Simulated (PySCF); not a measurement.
Molfile (atoms numbered from 1):
```
C5H11As
     RDKit          3D

 17 17  0  0  0  0  0  0  0  0999 V2000
   -2.7036    0.5816    0.0516 As  0  0  0  0  0  3  0  0  0  0  0  0
   -1.1595   -0.6612   -0.0657 C   0  0  0  0  0  0  0  0  0  0  0  0
    0.1407    0.0771   -0.3144 C   0  0  0  0  0  0  0  0  0  0  0  0
    1.4334   -0.7702   -0.1862 C   0  0  0  0  0  0  0  0  0  0  0  0
    1.9331    0.1532    0.9446 C   0  0  0  0  0  0  0  0  0  0  0  0
    0.6442    0.9941    0.8297 C   0  0  0  0  0  0  0  0  0  0  0  0
   -3.7696   -0.5079   -0.0205 H   0  0  0  0  0  0  0  0  0  0  0  0
   -2.7867    0.8403   -1.4513 H   0  0  0  0  0  0  0  0  0  0  0  0
   -1.3403   -1.4154   -0.8463 H   0  0  0  0  0  0  0  0  0  0  0  0
   -1.1149   -1.1911    0.9012 H   0  0  0  0  0  0  0  0  0  0  0  0
    0.0824    0.6033   -1.2818 H   0  0  0  0  0  0  0  0  0  0  0  0
    1.2526   -1.8141    0.1134 H   0  0  0  0  0  0  0  0  0  0  0  0
    2.0627   -0.7834   -1.0882 H   0  0  0  0  0  0  0  0  0  0  0  0
    2.8589    0.6998    0.7136 H   0  0  0  0  0  0  0  0  0  0  0  0
    2.0735   -0.3429    1.9161 H   0  0  0  0  0  0  0  0  0  0  0  0
    0.0022    0.9816    1.7245 H   0  0  0  0  0  0  0  0  0  0  0  0
    0.7974    2.0454    0.5461 H   0  0  0  0  0  0  0  0  0  0  0  0
  1  2  1  0
  2  3  1  0
  3  4  1  0
  4  5  1  0
  5  6  1  0
  6  3  1  0
  1  7  1  0
  1  8  1  0
  2  9  1  0
  2 10  1  0
  3 11  1  0
  4 12  1  0
  4 13  1  0
  5 14  1  0
  5 15  1  0
  6 16  1  0
  6 17  1  0
M  END
```

Geometry: PBE0-D3(BJ)/def2-SVP; GIAO shifts from PySCF, gas phase, non-relativistic, averaged over equivalent atoms.

At WP04/pcSseg-1 (181 basis functions, 58 s wall time on 1 thread of an x86-64 server CPU, shared host):
| atoms | δ (ppm) |
| --- | --- |
| As1 | 209.7 |
| C3 | 36.7 |
| C4/C6 | 31.2 |
| C2 | 29.6 |
| C5 | 20.0 |
| H7/H8 | 2.45 |
| H13/H17 | 2.09 |
| H11 | 1.94 |
| H15 | 1.80 |
| H14 | 1.77 |
| H9/H10 | 1.57 |
| H12/H16 | 1.56 |

Chemical shifts δ = σref − σ; AsH3 for $^{75}$As (1754.71 ppm); $^{13}$C (172.44 ppm), $^{1}$H (31.56 ppm) vs TMS, all at this level.

What do these become at PBE0/pcSseg-1?

Answers


| atoms | δ at PBE0/pcSseg-1 | change |
| --- | --- | --- |
| As1 | 213.8 | +4.1 |
| C3 | 33.5 | -3.2 |
| C4/C6 | 28.8 | -2.4 |
| C2 | 27.3 | -2.3 |
| C5 | 15.9 | -4.1 |
| H7/H8 | 2.85 | +0.40 |
| H13/H17 | 2.28 | +0.19 |
| H11 | 2.03 | +0.09 |
| H15 | 1.92 | +0.12 |
| H14 | 1.90 | +0.13 |
| H9/H10 | 1.66 | +0.09 |
| H12/H16 | 1.61 | +0.05 |

Scale: $^{75}$As (σ = 1910.42 ppm) vs AsH3; $^{13}$C (σ = 184.41 ppm), $^{1}$H (σ = 31.27 ppm) vs TMS (reference shieldings calculated alike).

The largest change is at As1 (arsenic bonded to C, 2 H). Cost: 181 basis functions, 56 s wall time on 1 thread of an x86-64 server CPU, shared host. The order of the carbon signals is the same at both levels.

Relativistic effects, spin–orbit coupling among them, are left out; they matter for As and for the light atoms bonded to it.
